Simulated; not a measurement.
Species: Cs4.25+. Configuration: [Kr] 4d10 5s2 5p(up 2, down 0.75) (fractional occupations, a model configuration). All-electron calculation, scalar-relativistic Kohn-Sham, r2SCAN, spin-polarised, spherical densities, finite nucleus; meta-GGA in the generalised Kohn-Sham scheme; Fermi nuclear charge, rms radius 4.8041 fm. Program: a radial shooting solver on a logarithmic mesh with Libxc functionals.

X-ray form factor f0, the Fourier transform of the density (f0(0) = 50.75):

| sin(theta)/lambda (1/angstrom) | f0 (electrons) |
|---|---|
| 0.05 | 50.188 |
| 0.1 | 48.612 |
| 0.15 | 46.305 |
| 0.2 | 43.611 |
| 0.25 | 40.827 |
| 0.3 | 38.146 |
| 0.4 | 33.374 |
| 0.5 | 29.376 |
| 0.6 | 26.020 |
| 0.8 | 21.042 |
| 1 | 17.886 |
| 1.25 | 15.163 |
| 1.5 | 12.818 |
| 2 | 8.854 |

Run time: the calculation behind this needed 0.24 s of wall time on one thread (processor not recorded).
